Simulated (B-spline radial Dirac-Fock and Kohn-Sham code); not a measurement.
**Scattering functions of Bk²⁷⁺**

System: Bk²⁷⁺, [Xe] 4f14 5d2.

Method: Dirac-Fock densities. Computed with a radial B-spline solver. f₀ is the Fourier transform of the spherical electron density, S the Waller-Hartree incoherent function, and s = sin θ/λ. The electron scattering factor follows from the Mott-Bethe formula f_e = 0.023934 Å⁻¹·(Z − f₀)/s².

```
s (Å⁻¹)      f₀       S  f_e (Å)
      0  70.000   0.000        –
   0.05  69.843   0.133  259.987
    0.1  69.377   0.524   66.112
   0.15  68.614   1.153   30.195
    0.2  67.574   1.990   17.607
   0.25  66.282   2.997   11.763
    0.3  64.771   4.134    8.571
   0.35  63.073   5.362    6.629
    0.4  61.227   6.648    5.351
   0.45  59.270   7.963    4.459
    0.5  57.236   9.288    3.807
    0.6  53.074  11.917    2.920
    0.7  48.969  14.479    2.346
    0.8  45.077  16.950    1.942
    0.9  41.491  19.309    1.640
      1  38.242  21.528    1.406
    1.1  35.324  23.585    1.220
    1.2  32.707  25.478    1.069
    1.4  28.232  28.838    0.840
    1.6  24.574  31.804    0.677
    1.8  21.589  34.529    0.557
      2  19.196  37.080    0.466
    2.5  15.270  42.819    0.313
      3  13.032  47.568    0.223
    3.5  11.303  51.220    0.167
      4   9.692  53.971    0.131
      5   7.073  57.861    0.086
      6   5.569  60.570    0.061
```

f₀ starts at the number of electrons, 70, and has fallen to half at s ≈ 1.11 Å⁻¹. The sum of ⟨r²⟩ over the electrons is 8.523 bohr². For an ion f_e diverges as s goes to zero, because of the net charge.
